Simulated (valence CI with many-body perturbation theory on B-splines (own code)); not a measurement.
Values are calculated unless marked as measured or tabulated.
## Cm XLVII: what each term of the Hamiltonian does

Method: configuration interaction combined with many-body perturbation theory (CI+MBPT): four valence electrons over a frozen Dirac-Fock core [Kr] 4d10, radial functions for each j: 8 s, 8 p, 9 d, 9 f, 6 g, 3 h, 2 i, with the one-electron correlation potential Σ1 (screened to all orders), the two-electron term Σ2, the three-electron term Σ3, Breit, model QED; selected single and double excitations, second order for the rest, scaled by the run's own slope (own B-spline code, finite nucleus).

The last digits are not significant, and no measured levels were compared; by estimate large intervals hold to a few tenths of a per cent, small ones and those within an open d or f shell to about a per cent. Core correlation moves these levels by up to 10000 cm⁻¹, and in measured spectra 5 to 20 % of such shifts remained as error; rates that hang on mixing are uncertain with them. Only levels of the ground parity were solved; by the run's estimate the other parity begins above the list, which can be wrong where configurations are misplaced.

Each rung adds one term. CI alone is the Dirac-Coulomb CI over the frozen core; QED comes last and gives the full result, which names the levels. Energies are above (4f5/2^4) J=4 on the same rung, in cm⁻¹.

Levels are named by their leading jj configuration (3d3/2^4 stands for four electrons in 3d with j = 3/2), which in mixed levels can hold well under half, so a name can repeat and another be missing. Letters in brackets count levels of one name in rising energy.

```
                    Level  CI alone    + Σ1    + Σ2    + Σ3  + Breit    Full
            (4f5/2^4) J=2     48840   48858   45238   46096    47934   47912
  (4f5/2^3 4f7/2) J=5 [a]    117542  118724  121409  121601   116413  116936
  (4f5/2^3 4f7/2) J=4 [a]    147452  148602  149589  149857   145811  146299
            (4f5/2^4) J=0    148895  149113  142044  142858   146458  146474
  (4f5/2^3 4f7/2) J=1 [a]    155635  156836  156734  157733   155379  155887
  (4f5/2^3 4f7/2) J=6 [a]    161204  162522  164644  164681   156565  157126
      (4f5/2^3 4f7/2) J=7    172956  174226  175664  175609   166154  166684
  (4f5/2^3 4f7/2) J=3 [a]    170652  171876  171996  172655   168619  169129
  (4f5/2^3 4f7/2) J=2 [a]    174186  175410  174288  174994   171798  172304
      (4f5/2^3 4f7/2) J=8    180688  181936  183198  183381   172303  172819
  (4f5/2^3 4f7/2) J=3 [b]    179977  181216  179516  180546   177604  178116
  (4f5/2^3 4f7/2) J=2 [b]    190386  191687  191202  190761   187108  187644
  (4f5/2^3 4f7/2) J=5 [b]    211365  212709  211442  211809   205529  206071
  (4f5/2^3 4f7/2) J=4 [b]    238410  239830  236127  238077   232757  233318
  (4f5/2^3 4f7/2) J=1 [b]    257467  258856  253910  254998   254016  254554
(4f5/2^2 4f7/2^2) J=6 [a]    264247  266555  271066  271160   260948  261946
  (4f5/2^3 4f7/2) J=4 [c]    273315  274936  271656  272508   267221  267861
  (4f5/2^3 4f7/2) J=6 [b]    286321  287851  284054  284975   277556  278146
(4f5/2^2 4f7/2^2) J=7 [a]    288248  290702  295070  295290   282175  283232
```

**Question.** How does the ionisation energy move along the ladder, and which term matters most?

**Answer.** CI alone 2331.4, + Σ1 2335.3, + Σ2 2346.3, + Σ3 2346.4, + Breit 2345.3, + QED 2345.5 eV. The largest step is Σ2, 11.1 eV. NIST lists 2320 ± 120 eV (theoretical).

The calculation behind this took 3.6 min of wall time on one thread of Intel Xeon at 2.3 GHz. The host was shared with other jobs.
